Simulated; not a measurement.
Results of a calculation; reference values are marked as such.
U5+, 87 electrons, occupied as [Rn] 5f1 (the NIST ground configuration).

Code: a radial shooting solver on a logarithmic mesh with Libxc functionals. Model: scalar-relativistic Kohn-Sham, r2SCAN, spin-polarised, spherical densities, finite nucleus; open shells are filled with parallel spins first (spin-orbit coupling, left out, can overturn this in heavy ions); meta-GGA in the generalised Kohn-Sham scheme; Fermi nuclear charge, rms radius 5.8571 fm.

Energy parts (eV):
| part | energy |
|---|---|
| total | -760842.90 |
| kinetic | 893627.62 |
| electron-nucleus | -1919959.01 |
| Hartree | 278282.67 |
| exchange-correlation | -12794.17 |

Orbitals (lengths in bohr, moments of r in powers of bohr):
orbital  occ.  eigenvalue (eV)      <r^2>       <r^4>
1s down     1        -116107.0  0.0002620   1.962e-07
1s up       1        -116107.0  0.0002620   1.962e-07
2s down     1        -21793.14   0.003912  0.00002686
2s up       1        -21793.13   0.003912  0.00002686
2p down     3        -18124.64   0.003497  0.00002444
2p up       3        -18124.64   0.003497  0.00002444
3s up       1        -5560.564    0.02502   0.0009454
3s down     1        -5560.409    0.02502   0.0009454
3p up       3        -4538.314    0.02684    0.001128
3p down     3        -4538.153    0.02684    0.001128
3d up       5        -3646.485    0.02238   0.0008734
3d down     5        -3646.364    0.02238   0.0008733
4s up       1        -1468.135     0.1156     0.01909
4s down     1        -1468.058     0.1156     0.01910
4p up       3        -1132.889     0.1347     0.02646
4p down     3        -1132.837     0.1347     0.02647
4d up       5        -792.8726     0.1473     0.03340
4d down     5        -792.8087     0.1473     0.03339
4f up       7        -433.1704     0.1472     0.03875
4f down     7        -433.0375     0.1472     0.03871
5s up       1        -371.1008     0.4986      0.3479
5s down     1        -370.6346     0.4978      0.3468
5p up       3        -267.4886     0.6304      0.5663
5p down     3        -266.8254     0.6292      0.5643
5d up       5        -156.4902     0.8695       1.135
5d down     5        -155.6305     0.8681       1.133
6s up       1        -100.2532      2.256       7.103
6s down     1         -99.4827      2.271       7.209
6p up       3         -72.5579      3.114       13.61
6p down     3         -71.9900      3.136       13.81
5f up       1         -55.0333      1.854       6.006
5f down     0         -54.0963      1.866       6.105

The highest occupied level is 5f up at -55.033 eV. Summed over all electrons, <r^2> = 43.63 bohr^2, which gives a Langevin (diamagnetic) susceptibility term of -34.6 x 10^-6 cm^3/mol.

Time and hardware: the calculation behind this needed 0.3 s of wall time on one thread (processor not recorded).
